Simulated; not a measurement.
Species: C3H8BS, charge 0, multiplicity 2. It need not be the lowest isomer of its formula. 
Geometry from a B3LYP-D3(BJ)/def2-TZVP optimisation:
SMILES: [CH2]B(C)SC
```xyz
13

C     -1.9890     1.0266    -0.1437
B     -0.8580     0.0245     0.0051
C     -1.0725    -1.5150     0.2542
S      0.7862     0.7587    -0.1299
C      1.9511    -0.6229     0.0794
H     -1.8317     2.0865    -0.3154
H     -3.0329     0.7345    -0.0859
H     -2.1294    -1.7814     0.3081
H     -0.6187    -2.1184    -0.5384
H     -0.6006    -1.8418     1.1863
H      2.9573    -0.2166     0.0037
H      1.8239    -1.0872     1.0553
H      1.8055    -1.3687    -0.6996
```
Charge 0, spin multiplicity 2.

Basis-set convergence of Hartree-Fock and CCSD correlation energies (hartree) with the program. Valence correlation only, unless marked. UHF or UKS for open shells. Spin-orbit coupling is left out. No relativistic terms.

| basis | functions | E(HF) | E(corr, CCSD) |
|---|---|---|---|
| cc-pV(D+d)Z | 119 | -540.49629 | -0.69309 |
| cc-pV(T+d)Z | 271 | -540.55100 | -0.83705 |
| cc-pV(Q+d)Z | 524 | -540.56334 | -0.88051 |

Extrapolating the two largest sets (X = 3 and 4) as X^-3: E(corr) = (64·(-0.88051) - 27·(-0.83705))/37 = -0.9122 Eh, an estimate of the basis-set limit. The largest set recovers 96.5 % of it, the smallest 76.0 %.
